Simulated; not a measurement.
A geometry optimisation was started from the structure below. C2H8AlN (intended: SMILES NC[CH2][AlH2]), flat 2D drawing with 0.05 A of noise.

```xyz
12

N     -2.4132    -0.0472     0.0974
C     -0.8931     0.0319    -0.0130
C      0.8566    -0.0304    -0.0642
Al     2.4734     0.0272    -0.0177
H     -3.1518     0.9666    -0.0185
H     -3.1502    -0.9904     0.0631
H     -0.9287    -1.0585     0.0623
H     -0.8637     1.1337     0.0010
H      0.7980    -1.0945    -0.0598
H      0.8051     1.1086     0.0798
H      3.2071    -1.3467    -0.0576
H      3.2606     1.2995    -0.0728
```
Charge 0, spin multiplicity 1.

Calculation: PBE/def2-TZVP, restricted as run.

After 31 energy evaluations the energy has fallen by 252.9 kcal/mol and it rearranges. Against the intended bonding: Newly counted as bonds: N1–Al4 (4.89 → 2.09 Å). The end point (C1): minimum.

Final geometry:
```xyz
12

N     -0.8178     0.0448    -0.8699
C     -0.8179     0.1966     0.6407
C      0.5450    -0.3533     1.0756
Al     1.2719     0.0497    -0.7647
H     -1.3860     0.7447    -1.3524
H     -1.1751    -0.8759    -1.1382
H     -1.7114    -0.2814     1.0770
H     -0.8840     1.2754     0.8411
H      0.4906    -1.4280     1.3071
H      0.9471     0.1638     1.9556
H      1.8446    -1.1128    -1.7180
H      1.6930     1.5764    -1.0540
```

The intended structure (SMILES NC[CH2][AlH2]) lies 18.4 kcal/mol higher at this level. Bonds are judged by distance (1.2 times the sum of covalent radii, 1.32 for bridging hydrogen, 1.5 where pieces are held stiffly; atoms across a flat four-ring of two O, N, S or halogen bridges, and doubly bridged s-block atoms, are not joined).
